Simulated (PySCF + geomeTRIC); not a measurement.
Level of theory: M06-2X/def2-TZVP run with PySCF + geomeTRIC. In this run the bonds changed from the drawn structure BC(N)=O. fastk is a local helper that only speeds up exchange builds. No frequencies were computed at this level; a stability line speaks of the orbitals, not of the geometry.

```python
import json, numpy as np
from pyscf import gto, dft
from fastk import lowrank_exchange
atoms = """
B      1.323107    -0.027707    -0.144133
C     -0.089124    -0.238729     0.496837
N     -1.266517     0.249224    -0.152885
O     -0.166449    -0.847288     1.596740
H      1.746100     1.041837    -0.398260
H      1.828920    -1.006251    -0.598532
H     -1.525708    -0.165899    -1.092511
H     -1.850329     0.994815     0.292744
"""
def scf(charge, spin, dm0=None):
    mol = gto.M(atom=atoms, basis='def2-tzvp', ecp={}, charge=charge, spin=spin, verbose=3, max_memory=3780)
    mf = dft.KS(mol, xc='m062x').density_fit(auxbasis="def2-universal-jkfit")
    mf.grids.level = 4
    mf.conv_tol = 1e-8
    mf.max_cycle = 60
    mf.kernel(dm0)
    if not mf.converged:
        mf = mf.newton().run(mf.mo_coeff, mf.mo_occ).undo_soscf()
    return mf
mf = scf(0, 0)
from pyscf.geomopt.geometric_solver import kernel as optimize
path = []
done, mol = optimize(mf, maxsteps=80, assert_convergence=False, callback=lambda env: path.append((env["energy"], bool(env["g_scanner"].converged))))
res = dict(converged=bool(done and path[-1][1]), energy=path[-1][0], path=[e for e, c in path], xyz=mol.atom_coords(unit="Angstrom").tolist(), nao=mol.nao)
json.dump(res, open("result.json", "w"))
```

Output:

```
converged SCF energy = -195.273770440317
Geometry optimization cycle 1
converged SCF energy = -195.273770438986
cycle 1: E = -195.273770439  dE = -195.274  norm(grad) = 0.121913
Geometry optimization cycle 2
converged SCF energy = -195.292808194621
cycle 2: E = -195.292808195  dE = -0.0190378  norm(grad) = 0.0288285
Geometry optimization cycle 3
converged SCF energy = -195.303260505903
cycle 3: E = -195.303260506  dE = -0.0104523  norm(grad) = 0.0865802
Geometry optimization cycle 4
converged SCF energy = -195.31004741711
cycle 4: E = -195.310047417  dE = -0.00678691  norm(grad) = 0.079435
Geometry optimization cycle 5
converged SCF energy = -195.314621958092
cycle 5: E = -195.314621958  dE = -0.00457454  norm(grad) = 0.0204399
Geometry optimization cycle 6
converged SCF energy = -195.315364959356
cycle 6: E = -195.315364959  dE = -0.000743001  norm(grad) = 0.0105543
Geometry optimization cycle 7
converged SCF energy = -195.315959006227
cycle 7: E = -195.315959006  dE = -0.000594047  norm(grad) = 0.0115249
Geometry optimization cycle 8
converged SCF energy = -195.316535929118
cycle 8: E = -195.316535929  dE = -0.000576923  norm(grad) = 0.00985715
Geometry optimization cycle 9
converged SCF energy = -195.319086465139
cycle 9: E = -195.319086465  dE = -0.00255054  norm(grad) = 0.0252045
Geometry optimization cycle 10
converged SCF energy = -195.292360586786
cycle 10: E = -195.292360587  dE = 0.0267259  norm(grad) = 0.171782
Geometry optimization cycle 11
converged SCF energy = -195.317908827052
cycle 11: E = -195.317908827  dE = -0.0255482  norm(grad) = 0.0490846
Geometry optimization cycle 12
converged SCF energy = -195.321127016299
cycle 12: E = -195.321127016  dE = -0.00321819  norm(grad) = 0.0273009
Geometry optimization cycle 13
converged SCF energy = -195.321982350378
cycle 13: E = -195.32198235  dE = -0.000855334  norm(grad) = 0.0387521
Geometry optimization cycle 14
converged SCF energy = -195.32234190429
cycle 14: E = -195.322341904  dE = -0.000359554  norm(grad) = 0.0143395
Geometry optimization cycle 15
converged SCF energy = -195.32281718186
cycle 15: E = -195.322817182  dE = -0.000475278  norm(grad) = 0.00733924
Geometry optimization cycle 16
converged SCF energy = -195.322953675959
cycle 16: E = -195.322953676  dE = -0.000136494  norm(grad) = 0.00659133
Geometry optimization cycle 17
converged SCF energy = -195.322979645722
cycle 17: E = -195.322979646  dE = -2.59698e-05  norm(grad) = 0.00330189
Geometry optimization cycle 18
converged SCF energy = -195.322992912017
cycle 18: E = -195.322992912  dE = -1.32663e-05  norm(grad) = 0.00238447
Geometry optimization cycle 19
converged SCF energy = -195.323003798524
cycle 19: E = -195.323003799  dE = -1.08865e-05  norm(grad) = 0.00202227
Geometry optimization cycle 20
converged SCF energy = -195.323009217179
cycle 20: E = -195.323009217  dE = -5.41865e-06  norm(grad) = 0.00129155
Geometry optimization cycle 21
converged SCF energy = -195.323014244625
cycle 21: E = -195.323014245  dE = -5.02745e-06  norm(grad) = 0.000826031
Geometry optimization cycle 22
converged SCF energy = -195.323017563744
cycle 22: E = -195.323017564  dE = -3.31912e-06  norm(grad) = 0.000940267
Geometry optimization cycle 23
converged SCF energy = -195.323019574332
cycle 23: E = -195.323019574  dE = -2.01059e-06  norm(grad) = 0.000624013
Geometry optimization cycle 24
converged SCF energy = -195.323020127342
cycle 24: E = -195.323020127  dE = -5.5301e-07  norm(grad) = 0.000242453
<class 'geometric.internal.Distance'> : 7
<class 'geometric.internal.Angle'> : 6
<class 'geometric.internal.OutOfPlane'> : 3
<class 'geometric.internal.Dihedral'> : 8
<class 'geometric.internal.TranslationX'> : 1
<class 'geometric.internal.TranslationY'> : 1
<class 'geometric.internal.TranslationZ'> : 1
<class 'geometric.internal.RotationA'> : 1
<class 'geometric.internal.RotationB'> : 1
<class 'geometric.internal.RotationC'> : 1
Step    0 : Gradient = 4.310e-02/7.307e-02 (rms/max) Energy = -195.2737704390
Step    1 : Displace = 1.006e-01/1.500e-01 (rms/max) Trust = 1.000e-01 (=) Grad = 1.019e-02/1.341e-02 (rms/max) E (change) = -195.2928081946 (-1.904e-02) Quality = 1.271
Step    2 : Displace = 1.467e-01/2.753e-01 (rms/max) Trust = 1.414e-01 (+) Grad = 3.061e-02/5.338e-02 (rms/max) E (change) = -195.3032605059 (-1.045e-02) Quality = 1.012
Step    3 : Displace = 2.035e-01/4.105e-01 (rms/max) Trust = 2.000e-01 (+) Grad = 2.808e-02/5.638e-02 (rms/max) E (change) = -195.3100474171 (-6.787e-03) Quality = 0.711
Step    4 : Displace = 6.995e-02/1.154e-01 (rms/max) Trust = 2.000e-01 (=) Grad = 7.227e-03/1.243e-02 (rms/max) E (change) = -195.3146219581 (-4.575e-03) Quality = 1.007
Step    5 : Displace = 3.078e-02/4.969e-02 (rms/max) Trust = 2.828e-01 (+) Grad = 3.731e-03/8.164e-03 (rms/max) E (change) = -195.3153649594 (-7.430e-04) Quality = 1.096
Step    6 : Displace = 3.918e-02/6.101e-02 (rms/max) Trust = 3.000e-01 (+) Grad = 4.075e-03/6.570e-03 (rms/max) E (change) = -195.3159590062 (-5.940e-04) Quality = 1.292
Step    7 : Displace = 5.263e-02/8.865e-02 (rms/max) Trust = 3.000e-01 (=) Grad = 3.485e-03/5.804e-03 (rms/max) E (change) = -195.3165359291 (-5.769e-04) Quality = 1.584
Step    8 : Displace = 1.475e-01/2.768e-01 (rms/max) Trust = 3.000e-01 (=) Grad = 8.911e-03/1.590e-02 (rms/max) E (change) = -195.3190864651 (-2.551e-03) Quality = 2.699
Step    9 : Displace = 1.600e-01/3.162e-01 (rms/max) Trust = 3.000e-01 (=) Grad = 6.073e-02/1.344e-01 (rms/max) E (change) = -195.2923605868 (+2.673e-02) Quality = -11.946
Step   10 : Displace = 8.060e-02/1.542e-01 (rms/max) Trust = 8.001e-02 (x) Grad = 1.735e-02/3.232e-02 (rms/max) E (change) = -195.3179088271 (+1.178e-03) Quality = -0.806
Step   11 : Displace = 3.683e-02/7.080e-02 (rms/max) Trust = 4.001e-02 (-) Grad = 9.652e-03/1.588e-02 (rms/max) E (change) = -195.3211270163 (-3.218e-03) Quality = 0.835
Step   12 : Displace = 5.993e-02/9.780e-02 (rms/max) Trust = 5.658e-02 (+) Grad = 1.370e-02/2.737e-02 (rms/max) E (change) = -195.3219823504 (-8.553e-04) Quality = 0.399
Step   13 : Displace = 4.229e-02/6.932e-02 (rms/max) Trust = 5.658e-02 (=) Grad = 5.070e-03/8.015e-03 (rms/max) E (change) = -195.3223419043 (-3.596e-04) Quality = 0.299
Step   14 : Displace = 3.626e-02/7.077e-02 (rms/max) Trust = 5.658e-02 (=) Grad = 2.595e-03/3.861e-03 (rms/max) E (change) = -195.3228171819 (-4.753e-04) Quality = 0.684
Step   15 : Displace = 1.345e-02/2.280e-02 (rms/max) Trust = 5.658e-02 (=) Grad = 2.330e-03/4.552e-03 (rms/max) E (change) = -195.3229536760 (-1.365e-04) Quality = 0.899
Step   16 : Displace = 3.523e-03/6.295e-03 (rms/max) Trust = 8.001e-02 (+) Grad = 1.167e-03/2.511e-03 (rms/max) E (change) = -195.3229796457 (-2.597e-05) Quality = 1.227
Step   17 : Displace = 2.576e-03/4.079e-03 (rms/max) Trust = 1.132e-01 (+) Grad = 8.430e-04/1.807e-03 (rms/max) E (change) = -195.3229929120 (-1.327e-05) Quality = 1.461
Step   18 : Displace = 3.063e-03/6.828e-03 (rms/max) Trust = 1.600e-01 (+) Grad = 7.150e-04/1.676e-03 (rms/max) E (change) = -195.3230037985 (-1.089e-05) Quality = 1.291
Step   19 : Displace = 1.776e-03/3.390e-03 (rms/max) Trust = 2.263e-01 (+) Grad = 4.566e-04/1.097e-03 (rms/max) E (change) = -195.3230092172 (-5.419e-06) Quality = 1.462
Step   20 : Displace = 2.429e-03/3.335e-03 (rms/max) Trust = 3.000e-01 (+) Grad = 2.920e-04/5.358e-04 (rms/max) E (change) = -195.3230142446 (-5.027e-06) Quality = 1.368
Step   21 : Displace = 2.389e-03/3.450e-03 (rms/max) Trust = 3.000e-01 (=) Grad = 3.324e-04/6.071e-04 (rms/max) E (change) = -195.3230175637 (-3.319e-06) Quality = 1.395
Step   22 : Displace = 2.551e-03/3.500e-03 (rms/max) Trust = 3.000e-01 (=) Grad = 2.206e-04/4.556e-04 (rms/max) E (change) = -195.3230195743 (-2.011e-06) Quality = 1.290
Step   23 : Displace = 1.057e-03/1.391e-03 (rms/max) Trust = 3.000e-01 (=) Grad = 8.572e-05/1.899e-04 (rms/max) E (change) = -195.3230201273 (-5.530e-07) Quality = 1.162
Converged! =D
```

Cost: around 11 core-minutes (rough).
